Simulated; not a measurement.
Computed with an electronic-structure code on PBE0-D4/def2-TZVP structures; ΔE is electronic, products minus reactants. CCSD(T)/CBS adds triple-zeta CCSD(T) − MP2 to the extrapolated MP2 energy (def2 sets, frozen cores). DFT in def2-TZVPP. B3LYP here is the variant with VWN-RPA as its local correlation; programs differ in this. For Ge, Se outer-core shells are correlated without core-valence functions, which leaves a few kJ/mol of doubt a bond. Scalar relativity is left out up to krypton. Each species was taken in one conformer, which may not be the lowest.

Reaction (redistribution): `C[SiH]([SiH3])[SeH]` + `[BH2][GeH2][OH]` → `B[SiH](C)[SiH3]` + `[OH][GeH2][SeH]`

`C[SiH]([SiH3])[SeH]`:

Z-matrix (Å, degrees):
```
C
Si 1 1.871
H 1 1.092 2 110.7
H 1 1.093 2 110.1 3 119.6
H 1 1.092 2 110.9 3 -120.5
Si 2 2.338 1 112.8 3 177.6
Se 2 2.294 1 105.8 3 59.2
H 2 1.490 1 110.0 3 -59.3
H 6 1.488 2 109.6 1 -53.4
H 6 1.490 2 111.7 1 67.1
H 6 1.488 2 109.6 1 -172.7
H 7 1.469 2 93.5 1 175.8
```

`[BH2][GeH2][OH]`:

Cartesian coordinates in Å:
```
B -1.532 -0.233 0.133
Ge 0.473 -0.156 -0.286
O 1.225 1.043 0.811
H -2.016 0.445 0.987
H -2.235 -0.972 -0.489
H 0.750 0.267 -1.749
H 1.166 -1.525 -0.075
H 2.169 1.131 0.668
```

`B[SiH](C)[SiH3]`:

Z-matrix (Å, degrees):
```
Si
C 1 1.882
Si 1 2.360 2 109.4
B 1 1.986 2 116.9 3 -112.8
H 1 1.493 2 110.5 3 115.7
H 2 1.092 1 110.5 3 61.8
H 2 1.092 1 111.2 3 -58.5
H 2 1.092 1 110.7 3 -178.6
H 3 1.489 1 110.9 2 -63.3
H 3 1.490 1 109.6 2 55.8
H 3 1.487 1 111.4 2 175.9
H 4 1.196 1 120.8 2 -161.1
H 4 1.197 1 121.4 2 25.7
```

`[OH][GeH2][SeH]`:

Cartesian coordinates in Å:
```
O -0.729 -1.221 -0.763
Ge -0.361 -0.030 0.504
Se 1.656 1.090 0.044
H 0.032 -1.766 -0.979
H -1.569 0.910 0.487
H -0.129 -0.715 1.861
H 1.100 1.733 -1.154
```

```json
{"level": "PBE-D4", "ΔE (kcal/mol)": "-1.5", "difference from CCSD(T)/CBS": "-3.2"}
{"level": "r2SCAN-D4", "ΔE (kcal/mol)": "-1.0", "difference from CCSD(T)/CBS": "-2.7"}
{"level": "PBE0-D4", "ΔE (kcal/mol)": "-0.5", "difference from CCSD(T)/CBS": "-2.2"}
{"level": "B2PLYP", "ΔE (kcal/mol)": "0.0", "difference from CCSD(T)/CBS": "-1.7"}
{"level": "PBE", "ΔE (kcal/mol)": "-1.8", "difference from CCSD(T)/CBS": "-3.5"}
{"level": "r2SCAN", "ΔE (kcal/mol)": "-1.0", "difference from CCSD(T)/CBS": "-2.7"}
{"level": "PBE0", "ΔE (kcal/mol)": "-0.7", "difference from CCSD(T)/CBS": "-2.4"}
{"level": "B3LYP", "ΔE (kcal/mol)": "-0.6", "difference from CCSD(T)/CBS": "-2.3"}
{"level": "HF/def2-TZVPP", "ΔE (kcal/mol)": "1.2", "difference from CCSD(T)/CBS": "-0.5"}
{"level": "MP2/def2-TZVPP", "ΔE (kcal/mol)": "1.1", "difference from CCSD(T)/CBS": "-0.6"}
{"level": "SCS-MP2/def2-TZVPP", "ΔE (kcal/mol)": "1.2", "difference from CCSD(T)/CBS": "-0.5"}
{"level": "CCSD/def2-TZVPP", "ΔE (kcal/mol)": "0.8", "difference from CCSD(T)/CBS": "-0.9"}
{"level": "HF/def2-QZVPP", "ΔE (kcal/mol)": "1.2", "difference from CCSD(T)/CBS": "-0.5"}
{"level": "SCS-MP2/def2-QZVPP", "ΔE (kcal/mol)": "1.8", "difference from CCSD(T)/CBS": "0.1"}
{"level": "HF/CBS(def2)", "ΔE (kcal/mol)": "1.2", "difference from CCSD(T)/CBS": "-0.5"}
{"level": "CCSD/CBS(def2)", "ΔE (kcal/mol)": "2.1", "difference from CCSD(T)/CBS": "0.4"}
{"level": "CCSD(T)/CBS", "ΔE (kcal/mol)": "1.7", "difference from CCSD(T)/CBS": "0"}
```

Largest T1 diagnostic among the species: 0.013.

From PBE to PBE0 (25 % exact exchange), in def2-TZVPP and without D4, ΔE moves by +1.0 kcal/mol.

CCSD(T)/CBS has its own doubt, a few kJ/mol and more with outer-core shells, so smaller differences from it don't rank the levels.

Wall-clock times of runs on species here (7 to 13 atoms): PBE-D4/def2-TZVPP single point (4 runs), 2.4 to 3.4 s each; PBE0-D4/def2-TZVPP single point (4 runs), 2.9 to 4.9 s each; r2SCAN-D4/def2-TZVPP single point (4 runs), 4.8 to 7 s each; PBE0-D4/def2-TZVP relaxation (4 runs), 18 to 45 s each; CCSD(T)/def2-TZVPP single point (4 runs), 63 s to 5.2 min each; PBE0-D4/def2-TZVP vibrational analysis (3 runs), 89 s to 2.6 min each. They ran on 2 to 4 threads of Arm Neoverse V1. The hosts were shared, and the program was a development build.
